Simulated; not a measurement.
The same path of CH$_{6}$OSiTe (10 atoms, charge 0, multiplicity 1) was run 3 times with different band settings. Lost on the way: Si3–H8. Made: O4–H8.

These are results of an electronic-structure code, UKS revPBE-D4/def2-SVP, not measurements.

Relaxed end points:

```xyz
10
Properties=species:S:1:pos:R:3
C -1.242 0.510 -1.274
Te -1.724 0.005 0.810
Si 0.663 -0.625 1.232
O 1.649 0.645 0.695
H -1.164 -0.412 -1.878
H -0.289 1.069 -1.265
H -2.058 1.152 -1.652
H 1.070 -1.875 0.486
H 0.789 -0.864 2.712
H 2.389 0.344 0.138
```

```xyz
10
Properties=species:S:1:pos:R:3
C -1.382 0.552 -1.354
Te -1.116 0.605 0.830
Si 0.331 -1.511 0.968
O 2.123 -0.252 1.015
H -0.943 -0.393 -1.727
H -0.878 1.423 -1.811
H -2.465 0.581 -1.575
H 1.615 0.602 1.050
H 0.319 -1.386 2.506
H 2.480 -0.271 0.102
```

Common settings: movable images 5; climbing image yes; spring 5.0 eV/Å²; start path through a guess of the saddle point; force threshold 0.03 eV/Å; iteration limit 60; end points relaxed.

| run | optimiser | largest step |
| --- | --- | --- |
| 1 | quadratic models (default) | default |
| 2 | fire | default |
| 3 | lbfgs | 0.5 Å |

Problem. What does each run give, and how far can it be trusted?

Solution. Run 1: converged after 24 iterations, highest image 2.645 eV above the first end. Neighbouring images differ by up to 2.4 eV, so the band resolves the path poorly. A vibrational analysis at the climbing image gives one clearly imaginary mode, 1307i cm⁻¹: a first-order saddle point.
Run 2: not converged after 60 iterations, highest image 2.673 eV above the first end. The band didn't meet its force threshold, so its energies are provisional: the largest band force was still 0.16 eV/Å, and over the last iterations the top stayed at 2.67 eV.
Run 3: not converged after 60 iterations, highest image 2.254 eV above the first end. The band didn't meet its force threshold, so its energies are provisional: the largest band force was still 1.67 eV/Å, and over the last iterations the top moved between 1.93 and 2.25 eV.
The orbitals stay closed-shell, which can raise the energy where a bond breaks towards radicals; this wasn't checked here.

Cost: 6 timed runs behind this (2 unconverged or failed) lasted 60 s to 16 min of wall time each (median 4 min), on 2 threads of Arm Neoverse V1. Of these: revPBE-D4/def2-SVP relaxation (2 runs, 10 atoms), 60 to 83 s each; revPBE-D4/def2-SVP vibrational analysis, 1.7 min; revPBE-D4/def2-SVP path search (10 atoms), 6.3 min. Launch command: `dft run input.yaml --threads 2 --pin off --max-ram 3072MiB --backend cpu --events-out ev --progress --plain --runs-dir out`. This isn't a like-for-like benchmark. The hosts were shared with other jobs. The program was a development build.
